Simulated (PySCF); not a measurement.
# Relativistic terms along the 12-electron series

Hartree-Fock calculated with PySCF 2.14 for the closed shells 1s1/2, 2s1/2, 2p1/2, 2p3/2, 3s1/2, each ion in its own even-tempered s, p basis with a Gaussian nucleus. DC is four-component Dirac-Coulomb; Gaunt and Breit enter at first order (for levels, after relaxing the spinors in their mean field); X2C-1e keeps the bare 1/r₁₂; QED is absent.

Interval 2p3/2 − 2p1/2 (occupied levels) in eV:

| ion | bare X2C-1e | screened X2C-1e | DC | DC+Breit | bare/DC+Breit | screened/DC+Breit |
| --- | --- | --- | --- | --- | --- | --- |
| K(7+) | 3.441 | 3.077 | 3.030 | 2.922 | 1.178 | 1.053 |
| Cu(17+) | 23.13 | 21.51 | 21.31 | 20.82 | 1.111 | 1.033 |
| Zr(28+) | 94.87 | 89.99 | 89.46 | 87.97 | 1.078 | 1.023 |
| Sn(38+) | 251.6 | 241.1 | 240.1 | 236.8 | 1.062 | 1.018 |
| Sm(50+) | 649.7 | 627.2 | 626.0 | 618.5 | 1.050 | 1.014 |
| Hf(60+) | 1273 | 1234 | 1234 | 1220 | 1.044 | 1.012 |
| Bi(71+) | 2460 | 2391 | 2394 | 2369 | 1.038 | 1.009 |
| Cf(86+) | 5542 | 5398 | 5418 | 5362 | 1.033 | 1.007 |
| Hs(96+) | 9253 | 9015 | 9066 | 8973 | 1.031 | 1.005 |

The bare one-electron operator overshoots most at low Z (ratio 1.18 for K(7+), 1.03 for Hs(96+)), because the two-electron spin-orbit terms, set mainly by the inner electrons, fall against the nuclear term as σ/Z; here (ratio − 1) × Z is 3.4 for the first ion and 3.4 for the last. From Z = 29 to 108 the DC+Breit interval grows as Z to the power 4.61.

Time and hardware: 9 timed runs behind this needed 52 s to 2.3 min of wall time each (median 82 s), on one thread of various AMD EPYC, Arm Neoverse and Intel Xeon processors. The hosts were shared with other jobs, which can slow a run.
